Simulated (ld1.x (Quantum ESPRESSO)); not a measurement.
# How hard is this vanadium (V) PAW potential?

vanadium, PAW, made with ld1.x (Quantum ESPRESSO) 7.5 (PW91, scalar-relativistic). Core [Ne] 3s2, reference 3p6 3d3 4s1.75 4p0 (charge +0.25). Waves: 4s (bound): rcut 2.55, rcutus 3.10 bohr; 4s channel at 0.65 Ry: rcut 2.55, rcutus 3.10 bohr; 3p (bound): rcut 1.80, rcutus 2.10 bohr; 4p (bound, empty): rcut 1.80, rcutus 2.10 bohr; 3d (bound): rcut 1.50, rcutus 2.10 bohr; 3d channel at 2.1 Ry: rcut 1.50, rcutus 2.10 bohr. Local part: all-electron potential smoothed inside 2.50 bohr (lloc = -2). Core correction: Bessel-smoothed model core, default radius (core density twice the valence density). Augmentation charge: BESSEL, radius 1.70 bohr.

The pseudo-atom Hamiltonian at the reference potential is diagonalised in spherical Bessel functions j_l(qr) that vanish at 20 bohr, with q² up to the cutoff. All-electron valence levels (Ry): 4s -0.4575, 3p -3.3701, 4p -0.2014, 3d -0.5125.

Task: How do the lowest levels (Ry) of each channel move with the cutoff, and are there ghosts?

Result:

```tsv
cutoff (Ry)	s #1	p #1	p #2	p #3	d #1	d #2	f #1	f #2	Σ f·Δε (mRy)
8	-0.4575	-3.2686	-0.1389	0.0221	-0.0120	0.0709	0.0739	0.1761	2110.8
12	-0.4575	-3.3524	-0.1476	0.0195	-0.2792	0.0094	0.0739	0.1761	806.4
18	-0.4575	-3.3692	-0.1593	0.0161	-0.5026	0.0044	0.0739	0.1761	35.4
25	-0.4575	-3.3698	-0.1892	0.0079	-0.5121	0.0043	0.0739	0.1761	3.4
35	-0.4575	-3.3701	-0.2004	0.0051	-0.5124	0.0043	0.0739	0.1761	0.8
45	-0.4575	-3.3701	-0.2011	0.0049	-0.5125	0.0043	0.0739	0.1761	0.2
400	-0.4575	-3.3701	-0.2014	0.0048	-0.5125	0.0043	0.0739	0.1761	0.0
```

Result: no extra level below or beside the all-electron valence levels (s, p, d, f tested); 10 mRy is reached at 21 Ry and 1 mRy at 35 Ry.

The cutoffs count occupied waves only; the empty 4p level needs 30 Ry at the loose tolerance. Test run stopped at test 6 of 7 (negative rho), 1 before it not solved.

Timing: the calculation behind this took 4.1 s on one thread (processor not recorded).
